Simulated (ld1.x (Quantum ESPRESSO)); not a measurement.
PBE TM dataset for europium (Eu), scalar-relativistic all-electron reference.

Input for ld1.x (Quantum ESPRESSO) 7.5:

```
&input
   title='Eu', zed=63., rel=1, dft='PBE', iswitch=3,
   config='[Xe] 4f6 5d1 6s2 6p0',
   nld=4, rlderiv=2.60, eminld=-6.0, emaxld=5.0, deld=0.02
 /
 &inputp
   pseudotype=2, tm=.true., lloc=1,
   nlcc=.false.,
   file_pseudopw='Eu.UPF', file_wfcaegen='ae.wfc', file_wfcncgen='nc.wfc', file_beta='beta', file_chi='chi'
 /
4
5S  1  0   2.00   0.00  2.05  2.05  0.0
5D  3  2   1.00   0.00  2.40  2.40  0.0
4F  4  3   6.00   0.00  0.80  0.80  0.0
5P  2  1   6.00   0.00  1.65  1.65  0.0
 &test
   configts(1)='4f6 5s2 5p6 5d1 6s2 6p0'
 /
```

Command:

```bash
ld1.x < Eu.in > Eu.out
```

The program printed (shortened: banner, matrices, multipoles, cross overlaps and the repeated all-electron block are left out):

```
[... start of the log left out ...]
     s(2P/2P) =  1.000000  <r> =   0.0839  <r2> =    0.0086  r(max) =   0.0652
     s(3S/3S) =  1.000000  <r> =   0.2496  <r2> =    0.0712  r(max) =   0.2275
     s(3P/3P) =  1.000000  <r> =   0.2480  <r2> =    0.0713  r(max) =   0.2247
     s(4S/4S) =  1.000000  <r> =   0.5653  <r2> =    0.3605  r(max) =   0.5256
     s(4P/4P) =  1.000000  <r> =   0.5982  <r2> =    0.4069  r(max) =   0.5526
     s(3D/3D) =  1.000000  <r> =   0.2260  <r2> =    0.0600  r(max) =   0.1839
     s(5S/5S) =  1.000000  <r> =   1.3592  <r2> =    2.0776  r(max) =   1.2145
     s(5P/5P) =  1.000000  <r> =   1.5890  <r2> =    2.8687  r(max) =   1.3763
     s(4D/4D) =  1.000000  <r> =   0.6513  <r2> =    0.4919  r(max) =   0.5737
     s(4F/4F) =  1.000000  <r> =   0.8939  <r2> =    1.0538  r(max) =   0.5882
     s(5D/5D) =  1.000000  <r> =   2.8517  <r2> =   10.0548  r(max) =   1.9776
     s(6S/6S) =  1.000000  <r> =   4.0441  <r2> =   18.5864  r(max) =   3.4276
     s(6P/6P) =  1.000000  <r> =   5.6815  <r2> =   37.2585  r(max) =   4.6268

     ------------------------ End of All-electron run ------------------------

     --------------------- Generating NC pseudopotential ---------------------

      Generating local pot.: lloc=1, matching radius rcloc =   1.6500

      Wfc   5S  rcut= 2.028  Using Troullier-Martins method

      Wfc   5D  rcut= 2.415  Using Troullier-Martins method

      Wfc   4F  rcut= 0.804  Using Troullier-Martins method

     ------------------- End of pseudopotential generation -------------------

     Computing logarithmic derivative in   2.58735

 %%%%%%%%%%%%%%%%%%%%%%%%%%%%%%%%%%%%%%%%%%%%%%%%%%%%%%%%%%%%%%%%%%%%%%%%%%%%%%
     Error in routine run_pseudo (1):
     Errors in PS-KS equation
 %%%%%%%%%%%%%%%%%%%%%%%%%%%%%%%%%%%%%%%%%%%%%%%%%%%%%%%%%%%%%%%%%%%%%%%%%%%%%%

     stopping ...
```

The run stopped because the pseudo-atom solver did not find the valence states with the expected number of nodes, which is the usual sign of a ghost state.

The run took about 0.97 s on one core of a shared server CPU.
